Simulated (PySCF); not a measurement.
**Radiative rates from a computed spectrum**

Species: 2,6-lutidine, C7H9N.
SMILES: `c1(C)cccc(n1)C`

Method: TDDFT wB97X-D/def2-SVPD, vertical, gas phase, core orbitals frozen in the response in PySCF. Isolated species at its GFN2-xTB geometry, gas phase.

Computed singlets with f of 0.002 or more:

| state | E (eV) | f |
| --- | --- | --- |
| S1 | 5.22 | 0.0035 |
| S3 | 5.49 | 0.070 |
| S4 | 6.17 | 0.097 |
| S6 | 7.37 | 0.632 |
| S7 | 7.38 | 0.414 |
| S8 | 7.68 | 0.0064 |

Problem. Give A, τ, |μ| and ∫σ dE for each state.

Solution. For one non-degenerate pair of states in vacuum, A = 0.6670 f ν̃² s⁻¹ with ν̃ in cm⁻¹, τ = 1/A, |μ|² = 3f / (2ΔE) in atomic units, and the integrated cross-section is ∫σ dE = 109.76 f Mb·eV.

```json
{"state": "S1", "A (s⁻¹)": "4.2×10⁶", "τ": "240 ns", "|μ| (D)": "0.42", "∫σ dE (Mb·eV)": "0.39"}
{"state": "S3", "A (s⁻¹)": "9.1×10⁷", "τ": "11 ns", "|μ| (D)": "1.83", "∫σ dE (Mb·eV)": "7.6"}
{"state": "S4", "A (s⁻¹)": "1.6×10⁸", "τ": "6.2 ns", "|μ| (D)": "2.04", "∫σ dE (Mb·eV)": "11"}
{"state": "S6", "A (s⁻¹)": "1.5×10⁹", "τ": "670 ps", "|μ| (D)": "4.76", "∫σ dE (Mb·eV)": "69"}
{"state": "S7", "A (s⁻¹)": "9.8×10⁸", "τ": "1 ns", "|μ| (D)": "3.85", "∫σ dE (Mb·eV)": "45"}
{"state": "S8", "A (s⁻¹)": "1.6×10⁷", "τ": "61 ns", "|μ| (D)": "0.47", "∫σ dE (Mb·eV)": "0.7"}
```

These lifetimes count emission to the ground state at the vertical energy alone; relaxation of the geometry and all other decay channels are left out.

Problem. By what factor does the largest A in the list exceed the smallest?

Solution. S6 has 360 times the rate of S1.

Problem. Which computed singlets stay under f = 0.002?

Solution. S2 (5.36 eV, f 0.0000) and S5 (7.19 eV, f 0.0000).

Problem. What is the integrated cross-section of all computed states together?

Solution. Σf = 1.223 over S1 to S8, so 109.76 × Σf ≈ 134 Mb·eV.

On Arm Neoverse V2, one thread, no GPU, on a shared host, this took 46 s wall.
